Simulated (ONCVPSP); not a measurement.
# Cutoff test, lutetium (Lu), ONCV

- Element: Lu (Z = 71)
- Generator: ONCVPSP 4.0.1
- Type: optimised norm-conserving Vanderbilt (ONCV)
- Functional: PBEsol
- Relativity: fully relativistic
- Frozen core: [Kr] 4d10 4f14
- Valence charge: 11
- Reference configuration: 5s2 5p6 5d1 6s2
- Partial waves: 5s+6s: rc 1.90 bohr, ncon 5, nbas 8, qcut 5.8 1/bohr, 2 projectors; 5p: rc 1.70 bohr, ncon 4, nbas 8, qcut 8.4 1/bohr, 2 projectors, debl 1 Ha; 5d: rc 3.15 bohr, ncon 4, nbas 8, qcut 4.9 1/bohr, 2 projectors, debl 2.8 Ha
- Local potential: polynomial inside 1.70 bohr (lpopt 4, dvloc0 0 Ha)
- Core correction: Teter function, fcfact 1.5, rcfact 1.25

Open shells are filled in proportion to 2j + 1.

In the p channel the program set the typed energies aside and used -1.092, 0.250 Ha (j = l + 1/2; the other j can differ).

**Question.** For each optimised wave give the share of its norm inside rc, the residual kinetic energy above qcut (Ha) and the cutoffs (Ha) for errors of 10, 1, 0.1 and 0.01 mHa per electron.

**Answer.**

```tsv
wave	norm inside rc	residual KE	10 mHa	1 mHa	0.1 mHa	0.01 mHa
5s	0.952	4.3e-04	11.6	15.5	38.4	48.0
6s	0.056	1.5e-04	8.3	13.6	17.8	45.6
5p j=3/2	0.740	3.8e-07	16.1	22.6	27.3	30.8
p projector 2 j=3/2	0.087	2.7e-07	10.2	20.4	26.1	30.2
5p j=1/2	0.814	4.4e-07	14.3	22.2	27.3	30.8
p projector 2 j=1/2	0.077	4.3e-07	7.2	19.9	26.2	30.5
5d j=5/2	0.635	3.6e-07	5.8	7.8	9.2	10.6
d projector 2 j=5/2	0.156	4.3e-05	8.3	10.2	11.7	20.3
5d j=3/2	0.678	4.7e-07	6.1	8.0	9.4	10.7
d projector 2 j=3/2	0.157	5.5e-05	8.4	10.3	11.8	23.1
```

The occupied waves need 23 Ha and 38 Ha for 1 and 0.1 mHa. 2 of 4 tests not solved or not reliable.

Timing: the ONCVPSP run behind this took 9.7 s on one thread (processor not recorded).
